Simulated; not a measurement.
The numbers below are computed, except where a source is named.
The iron ion Fe2+, configuration [Ar] 3d6.

Level of theory: non-relativistic Kohn-Sham, LDA (Slater exchange, Perdew-Wang correlation), spin-unpolarised, spherical densities, point nucleus (a radial shooting solver on a logarithmic mesh with Libxc functionals).

Energy parts (hartree):
total: -1260.16019
kinetic: 1258.66653
electron-nucleus: -2984.87176
Hartree: 518.49378
exchange-correlation: -52.44873

Orbitals (lengths in bohr, moments of r in powers of bohr; r(90%) holds 90 % of the orbital's charge):
| orbital | occ. | eigenvalue (hartree) | r(90%) |
|---|---|---|---|
| 1s | 2 | -254.9099 | 0.106 |
| 2s | 2 | -30.23227 | 0.419 |
| 2p | 6 | -26.22070 | 0.388 |
| 3s | 2 | -4.03782 | 1.23 |
| 3p | 6 | -2.86499 | 1.33 |
| 3d | 6 | -0.96290 | 1.86 |
| 4s | 0 | -0.73813 | 3.66 |
| 4p | 0 | -0.52322 | 4.38 |
| 4d | 0 | -0.25756 | 6.94 |
| 4f | 0 | -0.13537 | 11.6 |

The highest occupied level is 3d at -26.202 eV. Summed over all electrons, <r^2> = 16.40 bohr^2, which gives a Langevin (diamagnetic) susceptibility term of -13 x 10^-6 cm^3/mol.

Cost: the calculation behind this took 0.06 s of wall time on one thread (processor not recorded).
